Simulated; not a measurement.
Co(NO)(CO)3 (CoC3NO4) was relaxed with r2SCAN-D4 (def2-SVP, def2-SVPD) in these states: charge +1 doublet, charge -1 doublet, neutral singlet, neutral triplet. The geometries follow in no particular order.

A:

```xyz
9

Co   -0.335    0.125   -0.030
N    -1.693   -0.794    0.395
O    -2.544   -1.473    0.701
C     0.167    0.468   -1.820
O     0.461    0.659   -2.896
C     1.037   -1.102    0.361
O     1.876   -1.825    0.590
C     0.322    1.549    1.026
O     0.708    2.393    1.672
```

B:

```xyz
9

Co    0.164   -0.008    0.017
N     1.796   -0.093    0.201
O     2.940   -0.155    0.332
C    -0.468    1.607   -0.436
O    -0.847    2.650   -0.726
C    -0.781   -0.429    1.479
O    -1.362   -0.704    2.430
C    -0.515   -1.085   -1.243
O    -0.926   -1.783   -2.055
```

C:

```tsv
atom	x (Å)	y (Å)	z (Å)
Co1	-0.0664	0.1491	-0.0955
N2	-1.6059	0.6370	-0.9048
O3	-2.0346	1.5551	-1.4982
C4	1.3792	-0.2353	-1.1137
O5	2.2971	-0.4736	-1.7600
C6	-0.4559	-1.5231	0.5454
O7	-0.6525	-2.5703	0.9653
C8	0.4156	0.9685	1.4441
O9	0.7234	1.4926	2.4174
```

D:

```xyz
9

Co    0.036    0.117   -0.086
N     1.143   -0.022   -1.475
O     1.825   -0.751   -2.133
C     0.845   -0.286    1.417
O     1.372   -0.577    2.418
C    -1.235   -1.082   -0.230
O    -2.073   -1.892   -0.303
C    -0.673    1.752    0.065
O    -1.239    2.741    0.326
```

Problem. Judge from the bond lengths which geometry belongs to which state (an estimate).

Solution. A is the charge +1 doublet (Co1–N2 1.694 Å, Co1–C4 1.891 Å, Co1–C6 1.882 Å); B is the neutral singlet (Co1–N2 1.644 Å, Co1–C4 1.792 Å, Co1–C6 1.791 Å); C is the neutral triplet (Co1–N2 1.806 Å, Co1–C4 1.810 Å, Co1–C6 1.833 Å); D is the charge -1 doublet (Co1–N2 1.782 Å, Co1–C4 1.754 Å, Co1–C6 1.753 Å).

At r2SCAN-D4/def2-SVP the relaxed charge 1 doublet is spin-contaminated (final ⟨S²⟩ up to 0.85, 0.75 for a pure state). At r2SCAN-D4/def2-SVPD the highest occupied level of the relaxed charge -1 doublet lies above zero (up to 0.41 eV). By energy differences its removal costs 1.30 eV (each at its own geometry, to the charge 0 singlet, at PBE0-D4/def2-TZVPD). At PBE0-D4/def2-TZVP a broken-symmetry singlet lies 0.91 eV below the neutral triplet.

Wall time of the runs with 9 atoms in the input: r2SCAN-D4/def2-SVP relaxation (3 runs), 7.5 to 48 s each; r2SCAN-D4/def2-SVPD relaxation, 2.8 min. They ran on 4 threads of Intel Xeon 6975P-C. Launch command: `dft run in.yaml --threads 4 --pin off --events-out ev --progress --plain --max-ram 8704MiB`. This isn't a like-for-like benchmark. The hosts were shared with other jobs. The program was a development build.
